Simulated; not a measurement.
One change: `B[SiH2]C=N` becomes `N=C[SiH2]O`.

PBE0-D4/def2-TZVP geometries, multiplicity 1. Each molecule was computed in one conformer, which needn't be the lowest.

```csv
property,`B[SiH2]C=N`
"ideal-gas entropy at 298 K and 1 bar (rigid rotor, harmonic PBE0-D4/def2-TZVP) / J/(mol·K)",329
size of the dipole moment (PBE/def2-TZVPP) / D,1.58
LUMO energy (PBE/def2-TZVPP) / eV,-3.64
HOMO energy (ωB97M-V/def2-TZVPP) / eV,-9.49
HOMO energy (PBE/def2-TZVPP) / eV,-5.89
size of the dipole moment (B3LYP/def2-TZVPP) / D,1.92
```

(1) What does the change do to each property? (An estimate is asked.)

Answers

(1) The calculation gave: 
```csv
property,`N=C[SiH2]O`,shift
"ideal-gas entropy at 298 K and 1 bar (rigid rotor, harmonic PBE0-D4/def2-TZVP) / J/(mol·K)",305,-24
size of the dipole moment (PBE/def2-TZVPP) / D,2.71,1.13
LUMO energy (PBE/def2-TZVPP) / eV,-2.26,1.38
HOMO energy (ωB97M-V/def2-TZVPP) / eV,-10.14,-0.65
HOMO energy (PBE/def2-TZVPP) / eV,-6.38,-0.49
size of the dipole moment (B3LYP/def2-TZVPP) / D,2.81,0.89
```

With PBE0 the HOMO falls by 0.61 eV and the LUMO rises by 1.53 eV, so the gap widens by about 2.14 eV. PBE moves the HOMO by -0.49 eV and ωB97M-V by -0.65 eV. The zero-point energy changes by -12.6 kJ/mol with -3 modes. Dipoles are sizes alone; their direction can turn.

B3LYP here is the variant with VWN-RPA as its local correlation; programs differ in this.

Positive LUMOs are unbound, so they and the gaps depend on the basis.

Wall times of runs on species here (9 to 10 atoms): PBE0-D4/def2-TZVPP single point (2 runs), 2.6 to 2.8 s each; B97M-V/def2-TZVPP single point (2 runs), 10 s each; wB97M-V/def2-TZVPP single point (2 runs), 11 to 13 s each; PBE0-D4/def2-TZVP relaxation (2 runs), 26 to 77 s each; PBE0-D4/def2-TZVP vibrational analysis (2 runs), 2 min each. They ran on 2 threads of Arm Neoverse V2. The hosts were shared with other jobs. The program was a development build.
